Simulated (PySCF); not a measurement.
## An excited-state table with gaps

Species: nitrobenzene, C₆H₅NO₂.
SMILES: `O=[N+]([O-])c1ccccc1`

Theory: TDDFT wB97X-D/def2-SVPD, vertical, gas phase, core orbitals frozen in the response (PySCF). Geometry: PBE0-D3(BJ)/def2-SVP; no solvent, vibrations or thermal averaging. Torsions of this conformer, `[O:1]=[N+:2]([O-:3])[c:4]1[cH:5][cH:6][cH:7][cH:8][cH:9]1`: O1–N2–C4–C5 179°.

Orbital energies (eV): HOMO-3 -11.17, HOMO-2 -10.78, HOMO-1 -10.06, HOMO -9.94, LUMO -0.90, LUMO+1 0.72, LUMO+2 1.60.

Lowest singlets, with some entries withheld (?).

| state | E (eV) | f | main configurations (H = HOMO, L = LUMO) |
| --- | --- | --- | --- |
| S1 | 4.08 | 0.0000 | H-2→L (90%), H-2→L+2 (9%) |
| S2 | 4.56 | 0.0004 | H-3→L (91%) |
| S3 | 4.88 | 0.019 | H→L (86%), H-1→L+1 (12%) |
| S4 | 5.22 | 0.220 | H-1→L (93%) |
| S5 | 6.29 | 0.0046 | H-1→L+1 (48%), H-4→L (27%), H→L+2 (13%) |
| S6 | ? | 0.165 | H-4→L (68%), H-1→L+1 (15%), H→L+2 (11%) |
| S7 | ? | 0.279 | H→L+1 (80%), H-1→L+2 (14%) |
| S8 | ? | 0.0000 | H-5→L (92%) |
| S9 | ? | 0.0015 | H-2→L+1 (48%), H-6→L (43%) |
| S10 | ? | 0.013 | H-2→L+1 (48%), H-6→L (37%) |

**Question.** What stands in place of each question mark?

**Answer.** 
- S6: E = 6.62 eV
- S7: E = 6.70 eV
- S8: E = 7.04 eV
- S9: E = 7.62 eV
- S10: E = 7.70 eV

**Question.** Where do the lowest triplets lie (Tamm–Dancoff)?

**Answer.** T1 3.54 eV, H-4→L (80%), H-4→L+2 (12%); T2 3.61 eV, H-2→L (88%), H-2→L+2 (10%); T3 3.83 eV, H-1→L (76%), H→L+1 (11%), H-1→L+2 (8%); T4 4.10 eV, H-3→L (89%), H-3→L+2 (9%). E(S1) − E(T1) = +0.55 eV.

**Question.** How far apart are S4 and S6, in eV and cm⁻¹?

**Answer.** 6.623 − 5.217 = 1.406 eV, or about 11350 cm⁻¹.

**Question.** What is the vertical ionisation energy by ΔSCF at this level?

**Answer.** 10.08 eV; −ε(HOMO) is 9.94 eV.

Run time: the TDDFT wB97X-D/def2-SVPD run behind this (14 atoms in its input) took 3.6 min on one thread of Arm Neoverse V1, with a peak memory of 1.4 GiB. The host was shared with other jobs.
